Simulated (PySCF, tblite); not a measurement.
Isomers of C7H13ClO. All values are computed: GFN2-xTB (tblite) harmonic vibrations without scaling, gas phase. Errors from tens to a few hundred cm⁻¹ against measured bands are possible. One conformer each.

Electronic energies: PBE0/pcSseg-1 single points on the GFN2-xTB geometries (PySCF, gas phase).

```json
{"SMILES": "CC[C@@H](C)[C@@H](C)C(=O)Cl", "electronic energy, lowest = 0 (kcal/mol)": "2.3"}
{"SMILES": "CC(C)C[C@H](C)C(=O)Cl", "electronic energy, lowest = 0 (kcal/mol)": "0.2"}
{"SMILES": "CC(C)[C@@H](C)CC(=O)Cl", "electronic energy, lowest = 0 (kcal/mol)": "0.8"}
{"SMILES": "CCCC(C)(C)C(=O)Cl", "electronic energy, lowest = 0 (kcal/mol)": "0.0"}
{"SMILES": "CCC[C@@H](CC)C(=O)Cl", "electronic energy, lowest = 0 (kcal/mol)": "1.2"}
{"SMILES": "ClC[C@H]1CCCCCO1", "electronic energy, lowest = 0 (kcal/mol)": "14.1"}
```

Problem. How do GFN2-xTB zero-point energies change the relative energies?

Solution. 
```
                     SMILES  ZPE (kcal/mol)  of it from modes above 1550 cm⁻¹  electronic (kcal/mol)  with ZPE, lowest = 0 (kcal/mol)  lowest mode (cm⁻¹)  rings
          CCCC(C)(C)C(=O)Cl           117.1                              58.9                    0.0                              0.0                  42      0
      CC(C)C[C@H](C)C(=O)Cl           117.2                              58.7                    0.2                              0.4                  28      0
     CC(C)[C@@H](C)CC(=O)Cl           117.1                              58.7                    0.8                              0.9                  28      0
       CCC[C@@H](CC)C(=O)Cl           117.4                              58.5                    1.2                              1.6                  22      0
CC[C@@H](C)[C@@H](C)C(=O)Cl           117.4                              58.8                    2.3                              2.6                  15      0
           ClC[C@H]1CCCCCO1           119.2                              55.1                   14.1                             16.2                  59      1
```

The zero-point energies span 2.1 kcal/mol, from `CCCC(C)(C)C(=O)Cl` to `ClC[C@H]1CCCCCO1`. The order is unchanged.

Problem. And how do the electronic energies of GFN2-xTB itself compare?

Solution. `CCCC(C)(C)C(=O)Cl` 0.0; `CC(C)C[C@H](C)C(=O)Cl` 0.2; `CC(C)[C@@H](C)CC(=O)Cl` 1.4; `CCC[C@@H](CC)C(=O)Cl` 1.5; `CC[C@@H](C)[C@@H](C)C(=O)Cl` 2.2; `ClC[C@H]1CCCCCO1` 4.6 kcal/mol, lowest = 0. Against the energies above, taken from the same isomer `CCCC(C)(C)C(=O)Cl`, the largest difference is 9.5 kcal/mol.

Problem. What do entropy and thermal enthalpy add at 298.15 K and 1 bar (rigid rotor, harmonic oscillator, one conformer each)?

Solution. 
```json
{"SMILES": "CCCC(C)(C)C(=O)Cl", "point group": "C1", "symmetry number": "1", "S (cal/(mol K))": "105.5", "H − H(0) (kcal/mol)": "7.79", "ZPE + H − H(0) − TS (kcal/mol)": "93.4"}
{"SMILES": "CC(C)C[C@H](C)C(=O)Cl", "point group": "C1", "symmetry number": "1", "S (cal/(mol K))": "106.4", "H − H(0) (kcal/mol)": "7.72", "ZPE + H − H(0) − TS (kcal/mol)": "93.2"}
{"SMILES": "CC(C)[C@@H](C)CC(=O)Cl", "point group": "C1", "symmetry number": "1", "S (cal/(mol K))": "105.9", "H − H(0) (kcal/mol)": "7.68", "ZPE + H − H(0) − TS (kcal/mol)": "93.2"}
{"SMILES": "ClC[C@H]1CCCCCO1", "point group": "C1", "symmetry number": "1", "S (cal/(mol K))": "95.3", "H − H(0) (kcal/mol)": "6.41", "ZPE + H − H(0) − TS (kcal/mol)": "97.2"}
```

Not tabulated: `CCC[C@@H](CC)C(=O)Cl` (lowest mode only 22 cm⁻¹); `CC[C@@H](C)[C@@H](C)C(=O)Cl` (lowest mode only 15 cm⁻¹).

Wall-clock times with 22 atoms in the input, where recorded: PBE0/pcSseg-1 NMR shielding in PySCF (6 runs), 46 s to 2.6 min each. They ran on one thread of Arm Neoverse V1 (where recorded). The times give a sense of scale. Some hosts were shared with other jobs, which can slow a run.
